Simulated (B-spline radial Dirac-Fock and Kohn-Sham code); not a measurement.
**Compton profile of Fr⁶⁺**

System: Fr⁶⁺, 1s2 2s2 2p6 3s2 3p6 3d10 4s2 4p6 4d10 4f14 5s2 5p6 5d10 6s2 6p1.

The run's input, task.json:

```json
{"items": [{
  "Z": 87,
  "q": 6,
  "cfg": [[1, 0, 2], [2, 0, 2], [2, 1, 6], [3, 0, 2], [3, 1, 6], [3, 2, 10], [4, 0, 2], [4, 1, 6], [4, 2, 10], [4, 3, 14], [5, 0, 2], [5, 1, 6], [5, 2, 10], [6, 0, 2], [6, 1, 1]],
  "A": 223,
  "rrms": 5.6951,
  "do": ["scatter"],
  "s": [0.0, 0.05, 0.1, 0.15, 0.2, 0.25, 0.3, 0.35, 0.4, 0.45, 0.5, 0.6, 0.7, 0.8, 0.9, 1.0, 1.1, 1.2, 1.4, 1.6, 1.8, 2.0, 2.5, 3.0, 3.5, 4.0, 5.0, 6.0],
  "pz": [0, 0.1, 0.2, 0.3, 0.4, 0.5, 0.6, 0.8, 1.0, 1.2, 1.4, 1.6, 1.8, 2.0, 2.5, 3.0, 4.0, 5.0, 7.0, 10.0, 15.0, 20.0, 30.0, 40.0, 60.0, 100.0],
  "hv_scatter": [1000, 8047.8, 10000, 17479.3, 20000, 100000, 500000, 1000000]
}]}
```

Launch: `python xray_run.py task.json out`

Method: the impulse approximation on Dirac-Fock densities. Computed with an atomic code on a B-spline grid. pz is in atomic units of momentum; subshell profiles are per electron, for a selection of subshells; open shells are spread over both j values by their weights.

```csv
pz,J total,J 3s1/2,J 3p3/2,J 4d5/2,J 6p3/2
0,7.989,0.0634,0.0407,0.0665,0.438
0.1,7.965,0.0633,0.0407,0.0665,0.438
0.2,7.894,0.0633,0.0407,0.0665,0.437
0.3,7.781,0.0632,0.0407,0.0665,0.433
0.4,7.633,0.0632,0.0407,0.0665,0.423
0.5,7.459,0.0630,0.0407,0.0665,0.405
0.6,7.270,0.0629,0.0407,0.0665,0.378
0.8,6.881,0.0626,0.0407,0.0665,0.300
1,6.522,0.0621,0.0407,0.0665,0.209
1.2,6.212,0.0616,0.0407,0.0665,0.128
1.4,5.937,0.0610,0.0407,0.0664,0.0733
1.6,5.672,0.0602,0.0407,0.0664,0.0436
1.8,5.396,0.0594,0.0406,0.0663,0.0317
2,5.103,0.0586,0.0406,0.0662,0.0288
2.5,4.339,0.0560,0.0405,0.0657,0.0271
3,3.669,0.0531,0.0403,0.0647,0.0186
4,2.841,0.0464,0.0395,0.0600,0.00477
5,2.404,0.0390,0.0382,0.0516,0.00244
7,1.722,0.0250,0.0333,0.0297,0.00175
10,0.9988,0.0110,0.0226,0.00818,0.000317
15,0.4920,0.00495,0.00766,0.00246,0.000197
20,0.2796,0.00469,0.00243,0.00218,6.33e-05
30,0.1109,0.00185,0.00169,0.000686,1.51e-05
40,0.05267,0.000392,0.00114,0.000159,1.20e-05
60,0.01712,0.000153,0.000273,1.07e-05,3.04e-06
100,0.003885,7.39e-05,1.79e-05,< 1e-6,< 1e-6
```

J(0) = 7.989. The 6s1/2 subshell gives the largest part, 15 %.

Mean momentum ⟨p⟩ by subshell (a.u.): 1s1/2 100, 2s1/2 35.7, 2p1/2 46.6, 2p3/2 38.7, 3s1/2 17.9, 3p1/2 21.3, 3p3/2 18.9, 3d3/2 22.7, 3d5/2 22.0, 4s1/2 9.44, 4p1/2 10.6, 4p3/2 9.64, 4d3/2 10.8, 4d5/2 10.5, 4f5/2 11.3, 4f7/2 11.1, 5s1/2 4.46, 5p1/2 4.77, 5p3/2 4.32, 5d3/2 4.31, 5d5/2 4.17, 6s1/2 2.01, 6p1/2 2.07, 6p3/2 1.90.
